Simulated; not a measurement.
Problem. Bh2+, configuration [Rn] 5f14 6d4 7s1 (the NIST ground configuration). Method: Dirac Kohn-Sham, BLYP, spin-unpolarised, spherical densities, point nucleus; open shells fill j = l - 1/2 first; computed with a radial shooting solver on a logarithmic mesh with Libxc functionals.

Spin-orbit splittings of the eigenvalues, e(l+1/2) - e(l-1/2), with zeta = 2 splitting/(2l+1) and mean radii in bohr:

| shell | occ. | splitting (eV) | zeta (eV) | <r> j=l-1/2 | <r> j=l+1/2 |
|---|---|---|---|---|---|
| 2p | 6 | 8422 | 5615 | 0.03450 | 0.04706 |
| 3p | 6 | 2016 | 1344 | 0.1073 | 0.1297 |
| 3d | 10 | 362.2 | 144.9 | 0.1108 | 0.1171 |
| 4p | 6 | 563.6 | 375.7 | 0.2445 | 0.2860 |
| 4d | 10 | 94.83 | 37.93 | 0.2781 | 0.2894 |
| 4f | 14 | 27.33 | 7.810 | 0.2696 | 0.2749 |
| 5p | 6 | 155.1 | 103.4 | 0.5076 | 0.5920 |
| 5d | 10 | 22.35 | 8.939 | 0.6346 | 0.6614 |
| 5f | 14 | 4.082 | 1.166 | 0.8219 | 0.8442 |
| 6p | 6 | ? | ? | 1.146 | 1.398 |
| 6d | 4 | 1.931 | 0.7723 | 1.930 | 2.055 |

Estimate the 6p splitting.

Solution. 27.85 eV (zeta = 18.57 eV).

The calculation behind this needed 0.26 s on one thread (processor not recorded).
